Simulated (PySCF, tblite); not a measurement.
Isomers of C2H9NSSi3, one GFN2-xTB conformer each. Single-point energies are computed at PBE0/pcSseg-1 (PySCF, gas phase, no added dispersion term), electronic only.

**Question.** Rank them by PBE0/pcSseg-1 energy, lowest first (kcal/mol).
A. `S=C=C([SiH3])N([SiH3])[SiH3]`
B. `[SiH3]N([SiH3])C1=C[SiH2]S1`
C. `[CH3:1][S:2][SiH2:3][SiH2:4][SiH2:5][C:6]#[N:7]` with C1–S2–Si3–Si4 -172°, S2–Si3–Si4–Si5 60°, Si3–Si4–Si5–C6 51°

**Answer.** B (0.0), C (0.0), A (34.1).

As drawn, the lowest has a four-membered ring, which the highest lacks; the highest has cumulated double bonds and a C=S bond, which the lowest lacks. Neighbours under 2.5 kcal/mol apart ([SiH3]N([SiH3])C1=C[SiH2]S1 and CS[SiH2][SiH2][SiH2]C#N) can change places with a better method, another conformer or zero-point energy. GFN2-xTB itself gives, in the same order: 0.0, 67.8, 30.8. Both levels put the same isomer lowest; measured from each level's own lowest isomer, the values differ by up to 67.8 kcal/mol (CS[SiH2][SiH2][SiH2]C#N: 67.8 against 0.0).

**Question.** Which frontier levels, dipoles and rotational constants go with these structures?

**Answer.** 
| SMILES | HOMO (eV, PBE0/pcSseg-1) | LUMO (eV) | dipole (D) | A, B, C (MHz) |
| --- | --- | --- | --- | --- |
| [SiH3]N([SiH3])C1=C[SiH2]S1 | -5.97 | -0.65 | 1.38 | 2016, 911.6, 642.1 |
| CS[SiH2][SiH2][SiH2]C#N | -6.98 | -1.20 | 3.11 | 1641, 624.5, 552.1 |
| [SiH3]C(=C=S)N([SiH3])[SiH3] | -5.80 | -2.50 | 1.67 | 1468, 910.2, 587.5 |

**Question.** What happens when harmonic zero-point energies from GFN2-xTB frequencies are added?

**Answer.** 
```csv
SMILES,ZPE (kcal/mol),electronic (kcal/mol),with ZPE (kcal/mol)
[SiH3]N([SiH3])C1=C[SiH2]S1,59.0,0.0,0.0
CS[SiH2][SiH2][SiH2]C#N,60.0,0.0,1.1
[SiH3]C(=C=S)N([SiH3])[SiH3],56.1,34.1,31.2
```

The zero-point energies span 3.9 kcal/mol. The order is unchanged.

**Question.** As an exercise, what shares would exp(−E/RT) give at 298.15 K from these electronic energies alone (no entropy, no degeneracies)?

**Answer.** RT = 0.592 kcal/mol: [SiH3]N([SiH3])C1=C[SiH2]S1 52.1 %, CS[SiH2][SiH2][SiH2]C#N 47.9 %, [SiH3]C(=C=S)N([SiH3])[SiH3] under 0.1 %.

Wall-clock times with 16 atoms in the input: PBE0/pcSseg-1 NMR shielding in PySCF (3 runs), 36 to 96 s each. They ran on one thread of various Arm Neoverse and Intel Xeon processors. Each time covers all that its run computed. The hosts were shared, so the times are rough.
